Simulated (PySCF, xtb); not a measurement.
CCl₃, SMILES Cl[C-](Cl)Cl, charge -1.

Harmonic wavenumbers (cm⁻¹) from xtb with GFN2-xTB at its own minimum, in rising order: 228, 228, 332, 549, 551, 609.

Problem. What does r2SCAN-D4/def2-SVPD (PySCF 2.14.0) give at its own minimum? (The exact figures need the calculation; the answer reports its results.)

Solution. 206, 206, 279, 451, 451, 559. Paired by order, the mean absolute difference is 57 cm⁻¹ and the zero-point energies are 3.6 and 3.1 kcal/mol.
